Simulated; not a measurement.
`C=[CH][GaH][Cl]` + `[ZnH2]` → `[Cl][GaH2]` + `C=[CH][ZnH]` at 298.15 K and 1 bar (redistribution).

Gas-phase electronic energies from the program, PBE0-D4/def2-TZVP geometries. CCSD(T)/CBS is the MP2 limit (def2-TZVPP, def2-QZVPP) plus CCSD(T) − MP2 in def2-TZVPP, frozen cores. For Ga outer-core shells are correlated without core-valence functions, which leaves a few kJ/mol of doubt a bond. Scalar relativity is left out up to krypton. Each species was taken in one conformer, which may not be the lowest.

| species | CCSD(T)/CBS energy (Eh) | H − E (kJ/mol) | S (J/(mol·K)) |
| --- | --- | --- | --- |
| `C=[CH][GaH][Cl]` | -2462.25636 | 149.5 | 334.7 |
| `[ZnH2]` | -1779.54550 | 39.9 | 200.9 |
| `[Cl][GaH2]` | -2384.95520 | 49.7 | 264.5 |
| `C=[CH][ZnH]` | -1856.83987 | 139.3 | 286.1 |

H − E and S are ideal-gas, rigid-rotor, harmonic terms from PBE0-D4/def2-TZVP, for one conformer and one mirror image of each species. 1 Eh = 2625.50 kJ/mol, R = 8.31446 J/(mol·K).

Task: By hand: ΔE, ΔH, ΔS and ΔG.

Result: ΔE = (-2384.95520) + (-1856.83987) − (-2462.25636) − (-1779.54550) = 0.00679 Eh = 17.8 kJ/mol. Δ(H − E) = 49.7 + 139.3 − 149.5 − 39.9 = -0.4, so ΔH = 17.4 kJ/mol. ΔS = 264.5 + 286.1 − 334.7 − 200.9 = 15.0 J/(mol·K). ΔG = 17.4 − 298.15 × (15.0)/1000 = 12.9 kJ/mol.

Task: By hand: the equilibrium constant, and the temperature at which ΔG would vanish if ΔH and ΔS stayed fixed.

Result: log₁₀ K = −ΔG/(RT ln 10) = -2.3. ΔG = 0 at ΔH/ΔS = 1160 K, though so small a ΔS makes that figure unsure.

ΔH outweighs TΔS. A doubt of 5 kJ/mol in ΔE shifts log₁₀ K by 0.9 here. Other conformers and mirror images would add mixing entropy, several J/(mol·K) or more a flexible species. These are equilibria of isolated gas molecules and say nothing of rates. Largest T1 diagnostic: 0.016 (customary marks: 0.02 for closed shells, 0.045 for open ones).

Wall times of runs on species here (3 to 8 atoms): PBE0-D4/def2-TZVPP single point (4 runs), 0.6 to 4.9 s each on 2 to 4 threads; CCSD(T)/def2-TZVPP single point (2 runs), 1.4 to 3.9 s each on 2 to 4 threads, plus one NVIDIA H100 GPU for one of the runs; CCSD(T)/def2-QZVPP single point (2 runs), 14 to 22 s each on 2 to 4 threads, plus one NVIDIA H100 GPU for one of the runs; PBE0-D4/def2-TZVP vibrational analysis (4 runs), 6 s to 4.6 min each on 2 to 4 threads. They ran on Arm Neoverse V1 or Arm Neoverse V2 (where recorded). Some hosts and some GPUs were shared, and the program was a development build.
